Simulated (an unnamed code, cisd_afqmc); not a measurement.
Species: BNH₆, charge 0, singlet. BNH6 (SMILES B.N).
B3LYP-D3(BJ)/def2-TZVP minimum from the unnamed code:
```
N
H 1 1.0159
H 1 1.0159 2 107.96
H 1 1.0159 2 107.96 3 -116.47
B 1 1.6582 2 110.95 3 121.77
H 5 1.2082 1 104.94 2 -60.00
H 5 1.2082 6 113.60 1 -114.06
H 5 1.2082 6 113.60 7 -131.87
```

Total energies in cc-pVDZ, 14 correlated electrons, 2 frozen orbitals. UHF or UKS for unpaired electrons; spin-orbit terms are left out. Correlated methods leave the cores frozen. No relativity. The Monte Carlo rows (phaseless AFQMC, CISD trial, step 0.005/hartree) carry one-sigma bars that omit the constraint's bias. Outlying blocks are dropped, and bars are widened where a walk drifts. Over all cases where full CI ran beside it in this data, AFQMC minus full CI had a median of +0.1 mEh and passed +0.4 mEh in a tenth of the cases.

The bar of a AFQMC/CISD walk is widened from 0.38 to 0.50 mEh, since its error had not levelled off in the blocking analysis, or few joins of blocks were possible.

```
method         program        energy (Eh)  minus CCSDT(Q) (mEh)
----------  ----------  -----------------  --------------------
HF             unnamed          -82.62389                342.91
MP2            unnamed          -82.92192                 44.88
CCSD           unnamed          -82.95843                  8.36
CCSD(T)        unnamed          -82.96574                  1.06
CCSDT(Q)       unnamed          -82.96680                  0.00
AFQMC/CISD  cisd_afqmc  -82.9664 ± 0.0005             0.4 ± 0.5
```

Rough core times of the unnamed code's runs on a shared machine: CCSD(T) under 20 s, CCSDT(Q) 60 s.
